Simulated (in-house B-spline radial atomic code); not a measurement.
Orbital energies and mean radii along the 34-electron series, configuration [Ar] 3d10 4s2 4p4. The effective charge is n√(-2ε), a non-relativistic measure. Computed with a radial B-spline atomic code at the basis-set limit: non-relativistic Hartree-Fock, average of the configuration, point nuclei.

This level leaves out relativity, spin-orbit splitting included, which matters for heavy ions.

| ion | Z | energy of 2p (Eh) | mean radius of 2p (bohr) | energy of 4s (Eh) | mean radius of 4s (bohr) | energy of 3p (Eh) | mean radius of 3p (bohr) | energy of 3d (Eh) | mean radius of 3d (bohr) | effective charge of 2p |
| --- | --- | --- | --- | --- | --- | --- | --- | --- | --- | --- |
| No68+ | 102 | -955.53 | 0.05193 | -185.18 | 0.2842 | -354.1 | 0.14068 | -333.32 | 0.12133 | 87.431 |
| Lr69+ | 103 | -977.44 | 0.051397 | -190.06 | 0.28085 | -363.07 | 0.13911 | -342.04 | 0.11994 | 88.428 |
| Rf70+ | 104 | -999.6 | 0.050876 | -195.01 | 0.27758 | -372.14 | 0.13758 | -350.87 | 0.11858 | 89.425 |
| Db71+ | 105 | -1022.01 | 0.050365 | -200.01 | 0.27438 | -381.33 | 0.13608 | -359.81 | 0.11725 | 90.422 |
| Sg72+ | 106 | -1044.67 | 0.049864 | -205.08 | 0.27125 | -390.63 | 0.13462 | -368.87 | 0.11595 | 91.419 |
| Bh73+ | 107 | -1067.58 | 0.049373 | -210.22 | 0.2682 | -400.04 | 0.13318 | -378.03 | 0.11467 | 92.416 |
| Hs74+ | 108 | -1090.74 | 0.048891 | -215.41 | 0.26522 | -409.56 | 0.13178 | -387.31 | 0.11343 | 93.413 |
| Mt75+ | 109 | -1114.15 | 0.048419 | -220.67 | 0.2623 | -419.19 | 0.1304 | -396.7 | 0.11221 | 94.41 |
| Ds76+ | 110 | -1137.81 | 0.047956 | -225.99 | 0.25944 | -428.94 | 0.12906 | -406.19 | 0.11102 | 95.407 |

Q: How does the screening of 2p change?

A: Z less the effective charge goes from 14.57 at Z = 102 to 14.59 at Z = 110.

Run times: 9 timed runs behind this took 0.04 to 0.07 s of wall time each (median 0.06 s), on one thread (processor not recorded).
